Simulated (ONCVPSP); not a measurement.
## Building the ONCV potential for S (Z = 16) (revPBE, scalar-relativistic).

Input for ONCVPSP 4.0.1:

```
# ATOM AND REFERENCE CONFIGURATION
# atsym  z   nc   nv     iexc    psfile
  S 16.00    3    2  -102130      upf
#
#   n    l    f
    1    0    2.00
    2    0    2.00
    2    1    6.00
    3    0    2.00
    3    1    4.00
#
# PSEUDOPOTENTIAL AND OPTIMIZATION
# lmax
    2
#
#   l,   rc,      ep,       ncon, nbas, qcut
    0    1.10    0.00    5    9    7.20
    1    1.65    0.00    5   10    4.20
    2    1.70    0.22    4    8    5.40
#
# LOCAL POTENTIAL
# lloc, lpopt,  rc(5),   dvloc0
    4    5    0.80    0.00
#
# VANDERBILT-KLEINMAN-BYLANDER PROJECTORs
# l, nproj, debl
    0    1    1.60
    1    3    1.10
    2    2    2.80
#
# MODEL CORE CHARGE
# icmod, fcfact, rcfact
    0    0.00    0.00
#
# LOG DERIVATIVE ANALYSIS
# epsh1, epsh2, depsh
   -2.00    5.00    0.02
#
# OUTPUT GRID
# rlmax, drl
    6.00    0.01
#
# TEST CONFIGURATIONS
# ncnf
    4
# nvcnf
#   n    l    f
    2
    3    0    2.00
    3    1    3.00
#
    2
    3    0    2.00
    3    1    2.00
#
    2
    3    0    2.00
    3    1    1.00
#
    2
    3    0    1.00
    3    1    5.00
#
```

Command:

```bash
oncvpsp.x < S.dat > S.out
```

The program printed (shortened: citation, most of the input echo, consistency checks and plot data are left out):

```
ONCVPSP  (Optimized Norm-Conservinng Vanderbilt PSeudopotential)
scalar-relativistic version 4.0.1

#   n    l    f        energy (Ha)
    1    0    2.00    -8.8431996E+01
    2    0    2.00    -7.7837721E+00
    2    1    6.00    -5.7494989E+00
    3    0    2.00    -6.3327544E-01
    3    1    4.00    -2.5643408E-01

Reference configufation results
  iterations    25
  all-electron total energy (Ha)   -3.99147688D+02

Begin loop to  construct optimized pseudo wave functions
and semi-local pseudopoentials for all angular momenta

Calculating optimized projector #   1

 for l=   0

    Fraction of norm inside rc  0.162248
    Optimizing pswf for qcut=   7.19 a_B^-1,  ecut=  25.87 Ha

optimize: ERROR ps0norm > uunorm, code will stop
```

The run stopped because the continuity conditions at rc already need more norm inside rc than the all-electron wave has, so norm conservation cannot be met.

The run took about 0.26 s on one core of a shared server CPU.
